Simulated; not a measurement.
Consider the substitution at a C–C bond: `C=C(C)O` + `[GaH2][SeH]` → `C=C(O)[Se][GaH2]` + CH₄.

Program: an electronic-structure code. Geometries: PBE0-D4/def2-TZVP. ΔE: electronic, gas phase. CCSD(T)/CBS is the MP2 limit (def2-TZVPP, def2-QZVPP) plus CCSD(T) − MP2 in def2-TZVPP, frozen cores. This one scheme is used for every species. DFT in def2-TZVPP. For Ga, Se outer-core shells are correlated without core-valence functions, which leaves a few kJ/mol of doubt a bond. Scalar relativity is left out up to krypton. One conformer a species, not always the lowest. Close contacts that the SMILES don't draw, and that count in the energies: Ga···O 2.18 Å in `C=C(O)[Se][GaH2]`.

```csv
level,ΔE (eV)
PBE0-D4,0.19
HF/def2-TZVPP,0.42
```

(1) What does CCSD(T)/CBS give? (Estimate.)

Largest T1 diagnostic among the species: 0.012.

## Answers

(1) The calculation gave: +0.15 eV. The listed levels differ from it by 0.04, 0.27 eV.

The D4 term adds −0.12 eV with B3LYP and −0.06 eV with PBE0; it sums over pairs of atoms, weighted by their polarisabilities, and B3LYP, whose exchange is more repulsive, gets the larger term. In def2-TZVPP, CCSD(T) changes the Hartree–Fock value by −0.30 eV (the triples alone add −0.06 eV) and MP2 changes it by −0.38 eV.

B3LYP here is the variant with VWN-RPA as its local correlation; programs differ in this.

CCSD(T)/CBS has its own doubt, a few kJ/mol and more with outer-core shells, so smaller differences from it don't rank the levels.

Wall-clock times of runs on species here (5 to 10 atoms): PBE0-D4/def2-TZVPP single point (4 runs), 0.25 to 8.5 s each; PBE0-D4/def2-TZVP vibrational analysis (3 runs), 1.7 to 61 s each. They ran on 2 to 4 threads of AMD EPYC 7R13 or Arm Neoverse V1 (where recorded). Some hosts were shared, so the times are rough. The program was a development build.
